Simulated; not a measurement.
## Nudged elastic band run: C2H9NSiZn

Input file:

```yaml
crystal:
  periodic: [false, false, false]
  atoms:
    - { symbol: C, position_ang: [-0.638549, 2.728419, 0.608403] }
    - { symbol: Si, position_ang: [0.356736, 1.354991, 1.463169] }
    - { symbol: Zn, position_ang: [0.433037, -0.736552, 0.281666] }
    - { symbol: C, position_ang: [0.485091, -2.467691, -0.713356] }
    - { symbol: "N", position_ang: [-0.218302, -2.623009, -1.990843] }
    - { symbol: H, position_ang: [-0.625405, 3.65073, 1.209621] }
    - { symbol: H, position_ang: [-0.219939, 2.963648, -0.382261] }
    - { symbol: H, position_ang: [-1.688904, 2.429332, 0.469527] }
    - { symbol: H, position_ang: [1.750492, 1.87228, 1.696212] }
    - { symbol: H, position_ang: [-0.219922, 1.155691, 2.838737] }
    - { symbol: H, position_ang: [1.546935, -2.728618, -0.877135] }
    - { symbol: H, position_ang: [0.12506, -3.258613, -0.02981] }
    - { symbol: H, position_ang: [-1.212101, -2.432067, -1.877758] }
    - { symbol: H, position_ang: [0.11277, -1.937741, -2.66737] }
basis:
  gaussian: { orbitals: def2-SVP }
hamiltonian:
  xc: pbe0
neb:
  order_check: false
  images: 5
  f_tol: 0.03
  max_iterations: 58
  initial_path: idpp
  final_atoms:
    - { symbol: C, position_ang: [-0.69762013, 2.73192939, 0.68513334] }
    - { symbol: Si, position_ang: [0.39150464, 1.38695544, 1.46502997] }
    - { symbol: Zn, position_ang: [0.43778975, -0.68438687, 0.26646116] }
    - { symbol: C, position_ang: [0.43144501, -2.40419708, -0.71161863] }
    - { symbol: "N", position_ang: [-0.42233308, -2.32564807, -1.89422525] }
    - { symbol: H, position_ang: [-0.67499636, 3.65111268, 1.29054882] }
    - { symbol: H, position_ang: [-0.35074678, 2.98400839, -0.32873876] }
    - { symbol: H, position_ang: [-1.74412838, 2.39878893, 0.61061339] }
    - { symbol: H, position_ang: [1.78367337, 1.93968792, 1.60758374] }
    - { symbol: H, position_ang: [-0.08500715, 1.1600267, 2.8738763] }
    - { symbol: H, position_ang: [1.45772015, -2.79291921, -0.89552313] }
    - { symbol: H, position_ang: [-0.02327494, -3.11866275, 0.00068984] }
    - { symbol: H, position_ang: [-0.00680337, -1.71827622, -2.59725695] }
    - { symbol: H, position_ang: [-0.51022373, -3.23761926, -2.34377183] }
```

Launched with:

```bash
$ dft run input.yaml --threads 2 --pin off --max-ram 3072MiB --backend cpu --events-out ev --progress --plain --runs-dir out
```

Output, in part (warnings, iteration lines, the closing report on the highest movable image, with atoms numbered from 0):

```
NEB end point (image 0): max|allowed force component| = 5.157e-3 eV/Å (the criterion of neb.relax_end_points is 1.000e-2)
NEB end point (image 6): max|allowed force component| = 7.397e-3 eV/Å (the criterion of neb.relax_end_points is 1.000e-2)
NEB iter   1: max|band force component| = 6.278e-1 eV/Å  barrier→ = 0.1057 eV  barrier← = 0.1939 eV  Δτ_max = 0.1128 Å  (195 SCF iters)
NEB iter   2: max|band force component| = 2.570e-1 eV/Å  barrier→ = 0.0530 eV  barrier← = 0.1412 eV  CI = image 2  Δτ_max = 0.1269 Å  (147 SCF iters)
NEB iter   3: max|band force component| = 1.334e-1 eV/Å  barrier→ = 0.0530 eV  barrier← = 0.1412 eV  CI = image 2  Δτ_max = 0.0587 Å  (146 SCF iters)
NEB iter   4: max|band force component| = 8.045e-2 eV/Å  barrier→ = 0.0519 eV  barrier← = 0.1401 eV  CI = image 2  Δτ_max = 0.0348 Å  (142 SCF iters)
NEB iter   5: max|band force component| = 5.981e-2 eV/Å  barrier→ = 0.0514 eV  barrier← = 0.1396 eV  CI = image 2  Δτ_max = 0.0491 Å  (150 SCF iters)
NEB iter   6: max|band force component| = 4.671e-2 eV/Å  barrier→ = 0.0512 eV  barrier← = 0.1394 eV  CI = image 2  Δτ_max = 0.0107 Å  (149 SCF iters)
NEB iter   7: max|band force component| = 2.147e-2 eV/Å  barrier→ = 0.0511 eV  barrier← = 0.1393 eV  CI = image 2  Δτ_max = 0.0000 Å  (259 SCF iters)
Total energy: -59981.04391815 eV, -2204.2627073803 hartree
Atom 0 at    -0.861456     2.624818     0.814339 Å, force     0.001344     0.002857     0.003082 eV/Å
Atom 1 at     0.280382     1.293177     1.540574 Å, force    -0.000913    -0.009762    -0.003870 eV/Å
Atom 2 at     0.450636    -0.709359     0.234411 Å, force     0.001630     0.004982     0.002987 eV/Å
Atom 3 at     0.586137    -2.373594    -0.837519 Å, force    -0.010372    -0.011216    -0.016257 eV/Å
Atom 4 at    -0.191266    -2.499886    -2.073945 Å, force     0.017616    -0.000985     0.015278 eV/Å
Atom 5 at    -0.888146     3.511348     1.466631 Å, force    -0.001201     0.001997    -0.000241 eV/Å
Atom 6 at    -0.514467     2.945891    -0.179884 Å, force     0.000396    -0.000757     0.001107 eV/Å
Atom 7 at    -1.891237     2.250224     0.709003 Å, force     0.000451    -0.000787     0.001162 eV/Å
Atom 8 at     1.642808     1.902239     1.730560 Å, force    -0.001339     0.002983     0.001887 eV/Å
Atom 9 at    -0.203472     0.969649     2.927782 Å, force     0.000752     0.004332    -0.001863 eV/Å
Atom 10 at     1.664334    -2.500323    -1.052463 Å, force    -0.003790     0.001128     0.000275 eV/Å
Atom 11 at     0.350979    -3.216849    -0.156705 Å, force     0.001402     0.001410     0.005337 eV/Å
Atom 12 at    -0.854105    -1.742306    -2.205867 Å, force    -0.001859     0.001875    -0.004443 eV/Å
Atom 13 at     0.415872    -2.484230    -2.888116 Å, force    -0.004117     0.001941    -0.004441 eV/Å
Dipole moment:     0.068815     0.210945    -0.185037 e Å
```

The run converged. A vibrational analysis at the climbing image gives one clearly imaginary mode, 252i cm⁻¹: a first-order saddle point.

Final band (atoms are numbered from 1 in the order of the input):

```json
{"image": "0", "path coordinate (Å)": "0.00", "energy (eV)": "0.000", "dihedral Zn3–C4–N5–H14 (°)": "58"}
{"image": "1", "path coordinate (Å)": "0.60", "energy (eV)": "0.016", "dihedral Zn3–C4–N5–H14 (°)": "78"}
{"image": "2", "path coordinate (Å)": "1.20", "energy (eV)": "0.051", "dihedral Zn3–C4–N5–H14 (°)": "111"}
{"image": "3", "path coordinate (Å)": "1.69", "energy (eV)": "0.016", "dihedral Zn3–C4–N5–H14 (°)": "137"}
{"image": "4", "path coordinate (Å)": "2.19", "energy (eV)": "-0.051", "dihedral Zn3–C4–N5–H14 (°)": "162"}
{"image": "5", "path coordinate (Å)": "2.68", "energy (eV)": "-0.086", "dihedral Zn3–C4–N5–H14 (°)": "-178"}
{"image": "6", "path coordinate (Å)": "3.17", "energy (eV)": "-0.088", "dihedral Zn3–C4–N5–H14 (°)": "-174"}
```

Time of the run: 3.9 min on 2 threads of Arm Neoverse V1, with other jobs on the host, peak memory 0.37 GiB.
